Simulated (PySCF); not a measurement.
Isomers of C7H8O. Method used: TDDFT CAM-B3LYP/def2-SVPD, vertical, gas phase, core orbitals frozen in the response (PySCF 2.14.0, density-fitted response routines). Geometries: GFN2-xTB; one conformer of each isolated species. Triplets are in the Tamm–Dancoff approximation.

Question: Rank by computed HOMO energy, lowest first.
A. `OC[C@@]12C=C[C@H]3[C@@H]1[C@H]32`
B. `C/C=C\c1ccoc1`
C. `O=C[C@@]12C=CC[C@@H]1C2`
D. `CC/C=C\C#CC=O`

Answer: D (-8.64 eV), C (-8.34 eV), A (-7.76 eV), B (-7.50 eV).

```tsv
SMILES	HOMO (eV)	LUMO (eV)	gap (eV)	f (S1)	S1 (eV)	S1 mainly
CC/C=C\C#CC=O	-8.64	-1.27	7.37	0.000	3.80	H-1→L (85%)
O=C[C@@]12C=CC[C@@H]1C2	-8.34	0.24	8.58	0.000	4.29	H-1→L (70%)
OC[C@@]12C=C[C@H]3[C@@H]1[C@H]32	-7.76	1.17	8.92	0.061	5.67	H→L (81%)
C/C=C\c1ccoc1	-7.50	0.58	8.08	0.141	5.44	H→L (96%)
```

H and L stand for HOMO and LUMO.

Cost: 4 timed runs behind this (TDDFT CAM-B3LYP/def2-SVPD; inputs of 16 atoms) needed 52 to 88 s of wall time each, on one thread of Arm Neoverse N1 or Intel Xeon at 2.7 GHz (where recorded). Some hosts were shared with other jobs.
